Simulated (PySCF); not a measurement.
Isomers of C6H13N, one GFN2-xTB conformer each. Single-point energies are computed at PBE0/pcSseg-1 (PySCF, gas phase, no added dispersion term), electronic only.

**Question.** Rank them by PBE0/pcSseg-1 energy, lowest first (kcal/mol).
A. `[CH3:1][CH2:2][C@H:3]([CH3:4])[N:5]1[CH2:6][CH2:7]1` with C1–C2–C3–C4 -67°, C2–C3–N5–C6 -83°
B. `[CH3:1][CH2:2]/[CH:3]=[N:4]\[CH2:5][CH2:6][CH3:7]` with C1–C2–C3–N4 -179°, C3–N4–C5–C6 110°, N4–C5–C6–C7 60°
C. `[CH2:1]=[CH:2][C@@H:3]([CH3:4])[CH2:5][CH2:6][NH2:7]` with C1–C2–C3–C4 115°, C2–C3–C5–C6 62°, C3–C5–C6–N7 -177°, C5–C6–N7–H -63° and 178°
D. `[CH2:1]=[N:2][C@H:3]([CH3:4])[CH2:5][CH2:6][CH3:7]` with C1–N2–C3–C4 -119°, N2–C3–C5–C6 -68°, C3–C5–C6–C7 -179°
E. `[H]/[N:7]=[CH:6]/[C@H:4]([CH2:3][CH2:2][CH3:1])[CH3:5]` with C1–C2–C3–C4 180°, C2–C3–C4–C5 -175°, C3–C4–C6–N7 -123°
F. `[CH2:1]=[CH:2][CH2:3][C:4]([CH3:5])([CH3:6])[NH2:7]` with C1–C2–C3–C4 116°, C2–C3–C4–C5 65°, C3–C4–N7–H 64° and -177°
G. `[CH3:1][NH:2][CH2:3][C@@H:4]1[CH2:5][C@H:6]1[CH3:7]` with C1–N2–C3–C4 178°, N2–C3–C4–C5 147°

**Answer.** E (0.0), D (4.7), B (5.0), F (5.1), C (8.7), G (14.0), A (16.0).

As drawn, the lowest has a C=N bond and an N–H bond, which the highest lacks; the highest has a three-membered ring, which the lowest lacks. Neighbours under 2.5 kcal/mol apart (C=N[C@H](C)CCC and CC/C=N\CCC; CC/C=N\CCC and C=CCC(C)(C)N; CNC[C@@H]1C[C@H]1C and CC[C@H](C)N1CC1) can change places with a better method, another conformer or zero-point energy. GFN2-xTB itself gives, in the same order: 3.9, 2.7, 0.3, 10.2, 14.3, 6.3, 0.0. GFN2-xTB puts CC[C@H](C)N1CC1 lowest instead; measured from each level's own lowest isomer, the values differ by up to 16.0 kcal/mol (CC[C@H](C)N1CC1: 0.0 against 16.0).

**Question.** Which frontier levels, dipoles and rotational constants go with these structures?

**Answer.** 
```json
{"SMILES": "[H]/N=C/[C@@H](C)CCC", "HOMO (eV, PBE0/pcSseg-1)": "-7.24", "LUMO (eV)": "0.14", "dipole (D)": "1.71", "A, B, C (MHz)": "3749, 1539, 1174"}
{"SMILES": "C=N[C@H](C)CCC", "HOMO (eV, PBE0/pcSseg-1)": "-7.18", "LUMO (eV)": "-0.10", "dipole (D)": "1.32", "A, B, C (MHz)": "3917, 1566, 1203"}
{"SMILES": "CC/C=N\\CCC", "HOMO (eV, PBE0/pcSseg-1)": "-6.67", "LUMO (eV)": "0.08", "dipole (D)": "1.94", "A, B, C (MHz)": "7207, 1063, 1036"}
{"SMILES": "C=CCC(C)(C)N", "HOMO (eV, PBE0/pcSseg-1)": "-6.73", "LUMO (eV)": "0.43", "dipole (D)": "1.18", "A, B, C (MHz)": "4232, 1642, 1613"}
{"SMILES": "C=C[C@@H](C)CCN", "HOMO (eV, PBE0/pcSseg-1)": "-6.65", "LUMO (eV)": "0.50", "dipole (D)": "1.32", "A, B, C (MHz)": "3670, 1550, 1171"}
{"SMILES": "CNC[C@@H]1C[C@H]1C", "HOMO (eV, PBE0/pcSseg-1)": "-6.26", "LUMO (eV)": "1.60", "dipole (D)": "0.84", "A, B, C (MHz)": "5688, 1304, 1146"}
{"SMILES": "CC[C@H](C)N1CC1", "HOMO (eV, PBE0/pcSseg-1)": "-6.65", "LUMO (eV)": "1.58", "dipole (D)": "1.08", "A, B, C (MHz)": "4793, 1708, 1379"}
```

**Question.** As an exercise, what shares would exp(−E/RT) give at 1000 K from these electronic energies alone (no entropy, no degeneracies)?

**Answer.** RT = 1.987 kcal/mol: [H]/N=C/[C@@H](C)CCC 79.2 %, C=N[C@H](C)CCC 7.4 %, CC/C=N\CCC 6.3 %, C=CCC(C)(C)N 6.0 %, C=C[C@@H](C)CCN 1.0 %, CNC[C@@H]1C[C@H]1C 0.1 %, CC[C@H](C)N1CC1 under 0.1 %.

Timing: 7 timed runs behind this (PBE0/pcSseg-1 NMR shielding; inputs of 20 atoms) needed 25 to 70 s of wall time each (median 34 s), on one thread of various Arm Neoverse and Intel Xeon processors (where recorded). Some hosts were shared with other jobs, which can slow a run.
